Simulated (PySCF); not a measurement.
Molecule: SMILES [NH2+]1[BH-](Br)[NH2+][BH2-]1, B2BrH7N2.

Molfile (atoms numbered from 1):
```
B2BrH7N2
     RDKit          3D

 12 12  0  0  0  0  0  0  0  0999 V2000
    2.5073    1.0214    0.2190 Br  0  0  0  0  0  0  0  0  0  0  0  0
    0.6817    0.3486    0.6967 B   0  0  0  0  0  0  0  0  0  0  0  0
   -0.4476    1.0464   -0.1559 N   0  0  0  0  0  0  0  0  0  0  0  0
   -0.9031   -0.4253   -0.5989 B   0  0  0  0  0  0  0  0  0  0  0  0
    0.3980   -1.0740    0.0765 N   0  0  0  0  0  0  0  0  0  0  0  0
    0.4643    0.3929    1.8864 H   0  0  0  0  0  0  0  0  0  0  0  0
   -1.1178    1.5887    0.3823 H   0  0  0  0  0  0  0  0  0  0  0  0
   -0.0919    1.6277   -0.9126 H   0  0  0  0  0  0  0  0  0  0  0  0
   -1.9126   -0.7639   -0.0132 H   0  0  0  0  0  0  0  0  0  0  0  0
   -0.9252   -0.5663   -1.8058 H   0  0  0  0  0  0  0  0  0  0  0  0
    0.2390   -1.8135    0.7553 H   0  0  0  0  0  0  0  0  0  0  0  0
    1.1103   -1.3841   -0.5819 H   0  0  0  0  0  0  0  0  0  0  0  0
  1  2  1  0
  2  3  1  0
  3  4  1  0
  4  5  1  0
  5  2  1  0
  2  6  1  0
  3  7  1  0
  3  8  1  0
  4  9  1  0
  4 10  1  0
  5 11  1  0
  5 12  1  0
M  CHG  4   2  -1   3   1   4  -1   5   1
M  END
```

Geometry PBE0-D3(BJ)/def2-SVP throughout; GIAO in PySCF, gas phase, one conformer, non-relativistic; equivalent atoms averaged; basis pcSseg-1.

Task: How do the absolute shieldings σ depend on the functional? (ppm; last column core-seconds on shared hosts with different chips, so compare them loosely; the GGAs took longer than the global hybrids here, which isn't the general rule, and the cause wasn't traced)

Result: 
```csv
functional,kind,Br1,B2,B4,N3/N5,H6,H10,H9,H7/H11,H8/H12,core-s
HF,Hartree–Fock,2673.8,117.4,125.1,231.3,27.94,28.56,28.64,29.42,29.76,6.9
LDA,LDA,2412.7,98.6,110.8,216.0,26.47,27.29,27.30,28.60,29.18,14
PBE,GGA,2440.6,100.4,111.5,212.0,26.96,27.76,27.79,28.99,29.55,20
BLYP,GGA,2416.4,96.3,107.8,206.0,27.23,28.02,28.06,29.16,29.74,24
BP86,GGA,2446.0,100.2,111.6,212.3,27.04,27.85,27.89,29.09,29.62,24
OPBE,GGA,2490.4,107.4,117.1,217.8,27.00,27.82,27.87,29.00,29.41,23
KT2,GGA,2442.2,103.6,113.9,211.6,26.87,27.71,27.71,28.90,29.49,22
KT3,GGA,2458.5,104.3,114.0,210.4,27.17,27.99,28.02,29.03,29.54,23
B97-D,GGA,2452.0,101.2,112.0,211.0,27.29,28.09,28.15,29.21,29.71,22
B3LYP,global hybrid,2483.6,101.1,111.9,213.1,27.35,28.10,28.14,29.18,29.70,15
PBE0,global hybrid,2520.4,105.9,116.1,219.9,27.16,27.91,27.95,29.07,29.53,19
mPW1PW91,global hybrid,2521.4,105.7,115.8,219.1,27.24,27.99,28.04,29.12,29.58,12
WP04,global hybrid,2491.1,96.8,107.5,207.1,28.01,28.79,28.87,29.33,29.70,12
B97-2,global hybrid,2519.0,106.1,116.1,218.2,27.33,28.10,28.14,29.19,29.64,11
BHandHLYP,global hybrid,2563.8,107.4,117.0,220.8,27.55,28.25,28.30,29.22,29.66,11
CAM-B3LYP,range-separated hybrid,2521.6,104.0,114.2,218.9,27.36,28.05,28.09,29.15,29.64,16
wB97X-D,range-separated hybrid,2550.0,107.5,117.0,220.9,27.41,28.12,28.16,29.21,29.66,15
LC-wPBE,range-separated hybrid,2579.9,110.3,119.3,229.0,27.40,28.06,28.11,29.22,29.63,22
```

Task: Which nucleus moves most, in ppm?

Result: Br1 (bromine bonded to B): from 2412.7 ppm with LDA to 2673.8 ppm with HF. The smallest spread is 0.58 ppm, at H8/H12.

Relativistic effects, spin–orbit coupling among them, are left out; they matter for Br and for the light atoms bonded to it.

Hardware for the timed runs behind this: one thread of Arm Neoverse V1 (where recorded). Some machines were shared with other jobs.
